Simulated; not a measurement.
`B1C[SiH2][SiH2]O1`, charge 0, multiplicity 1.

(1) Give a relaxed structure at PBE0-D4/def2-TZVP (the Gaussian-basis code of the program). (An estimate is asked.)

Answers

(1) Computed: 
Z-matrix (Å, degrees):
```
C
Si 1 1.889
B 1 1.583 2 109.5
H 1 1.093 2 114.4 3 127.3
H 1 1.100 2 108.5 3 -115.5
Si 2 2.341 1 91.6 3 14.1
H 2 1.487 1 114.4 3 134.2
H 2 1.488 1 112.3 3 -101.4
O 3 1.359 1 120.3 2 -15.2
H 3 1.201 1 122.6 2 166.3
H 6 1.485 2 118.6 1 -124.2
H 6 1.487 2 117.2 1 102.7
```
This is one stationary point; other conformers may exist.

Wall-clock time of a run on this molecule (12 atoms): PBE0-D4/def2-TZVP relaxation, 28 s. It ran on 4 threads of Arm Neoverse V2. The host was shared, so the time is rough. The program was a development build.
